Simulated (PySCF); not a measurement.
**Unknown compound**

An unknown has the formula C₆H₈N₂. Its calculated NMR data are:

1H NMR (400 MHz, computed): δ 8.26 (d, 1H), 8.23 (s, 1H), 7.26 (m, 1H), 6.81 (d, 1H), 3.16 (br s, 1H), 2.94 (s, 3H).

13C{1H} NMR (computed): δ 148.6 (C), 143.5 (CH), 141.5 (CH), 128.7 (CH), 117.6 (CH), 31.2 (CH3).

Theoretical values (PySCF): GFN2-xTB structure, NMR shieldings at PBE0/pcSseg-1/GIAO. In vacuum, one computed conformer, fast rotation and ring inversion assumed for equivalent nuclei, non-relativistic.

References, each an isolated molecule treated in the same way: 1H, 13C against TMS.

Question: Which of these isomers gave the spectra?
A. C=C/N=C/C#CCN
B. Cc1ccnnc1C
C. c1cnn(C2CC2)c1
D. c1n[nH]cc1C1CC1
E. CCc1cnccn1
F. CNc1cccnc1

Answer: F. 

- Rings plus π bonds: 4 (1 ring in the answer).
- 6 carbon signals for 6 carbons: no two carbons are equivalent.
- Carbon types of the structure: 1 × C, 4 × CH, 1 × CH3, leaving 1 H on heteroatoms.
- δC 148.6: aromatic carbon bearing nitrogen; σ withdrawal by the attached heteroatom moves it downfield of the ring CH carbons.
- δC 143.5, 141.5: aromatic CH next to a ring nitrogen; the adjacent pyridine-type nitrogen withdraws density from it.
- δC 128.7, 117.6: aromatic CH.
- δC 31.2: methyl carbon bonded to N; the inductive effect lowers its shielding.
- δH 8.26, 8.23: hydrogen on an aromatic CH next to a ring nitrogen; ring current plus the neighbouring ring nitrogen.

The others: Cc1ccnnc1C would give 4 signals for carbon-bound and other non-exchanging H, not 5; C=C/N=C/C#CCN has carbons computed at 154.1, 146.4, 128.2, 110.2, 90.6, 36.7, with a different DEPT pattern; c1cnn(C2CC2)c1 would give 5 carbon signals, not 6; CCc1cnccn1 has carbons computed at 166.0, 150.1, 150.0, 148.0, 34.6, 20.1, with a different DEPT pattern; c1n[nH]cc1C1CC1 would give 5 carbon signals, not 6.

Exchangeable OH/NH protons stand at their gas-phase positions; hydrogen bonding in a real sample shifts them, mostly to higher δ. Shifts are as computed. Against solution values, carbons near 30 ppm lie about +3 ppm off and those near 130 ppm about +5 ppm. Of 1211 compounds with measured shifts, 218 miss one by over three times the rms of a fit or turn the order of signals round; such compounds aren't used in these exercises. No couplings were computed; multiplicities are counted from neighbouring protons, with m where these are inequivalent, close in shift, in a saturated or five-membered ring or joined by F or P, and br s for small geminal =CH2 splittings.

Cost: 6 timed runs behind this (PBE0/pcSseg-1 NMR shielding; inputs of 16 atoms) took 20 s to 2 min of wall time each (median 32 s), on one thread of Arm Neoverse V1 or Intel Xeon at 2.5 GHz (where recorded). Some hosts were shared, so the times are rough.
